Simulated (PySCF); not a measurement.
The same groups moved round the core (furan fluoro+boryl). Isolated molecules, 0 K electronic values unless said otherwise. One relaxed conformer stands for each flexible species; it need not be the lowest. Strings in code marks are SMILES.

The HOMO–LUMO gap from two functionals at the same geometries (B3LYP-D3(BJ)/def2-SVP), both in PySCF: PBE-D3(BJ)/def2-TZVP and B3LYP-D3(BJ)/def2-TZVP. B3LYP has the VWN-RPA correlation part, as in Gaussian. 

```tsv
species	B3LYP-D3(BJ)/def2-TZVP (eV)
`Fc1coc(B)c1`	4.72
`Bc1ccc(F)o1`	4.85
`Bc1ccoc1F`	4.96
`Bc1coc(F)c1`	4.74
`Bc1c(F)coc1`	4.86
`Bc1occc1F`	4.97
```

Question: What does PBE-D3(BJ)/def2-TZVP give for each?

Answer: 
- `Fc1coc(B)c1`: 3.30
- `Bc1ccc(F)o1`: 3.42
- `Bc1ccoc1F`: 3.43
- `Bc1coc(F)c1`: 3.20
- `Bc1c(F)coc1`: 3.29
- `Bc1occc1F`: 3.54
Over these rows, drawn at random from the members with no instability flagged (it was tested for open shells, ions and some series alone), PBE minus B3LYP-D3(BJ): mean -1.49 eV, from -1.57 eV to -1.42 eV.
